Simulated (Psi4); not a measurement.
The Psi4 input:
```
memory 2 GB

molecule mol {
0 2
  C    -1.361178   -0.269750    0.132379
  C     0.005792    0.107460   -0.009385
  O     0.412033    1.249895   -0.137014
  O     0.851813   -0.947059    0.009755
  H    -1.623840   -1.305168    0.239524
  H    -2.118218    0.491145    0.130413
  H     1.763606   -0.634929   -0.089827
}

set basis sto-3g
set reference uhf
set freeze_core true
set mp2_type conv
set scf_type pk
set puream true
set d_convergence 1e-8

energy('ccsd(t)')
print_variables()
```

### Question
What does this run give for the nuclear repulsion energy, MP2 correlation energy, coupled-cluster correlation energy (without the perturbative part), number of basis functions?

### Answer

```yaml
nuclear_repulsion_energy: 113.9612 Eh
MP2 correlation energy: -0.1498 Eh
coupled-cluster correlation energy (without the perturbative part): -0.2074 Eh
number_of_basis_functions: 23
```

The two correlation energies belong to the state on which the SCF converged, which isn't shown to be the lowest. Its UHF reference is strongly spin-contaminated (⟨S²⟩ = 1.017, well above the value of a pure doublet), and both correlation energies rest on it.
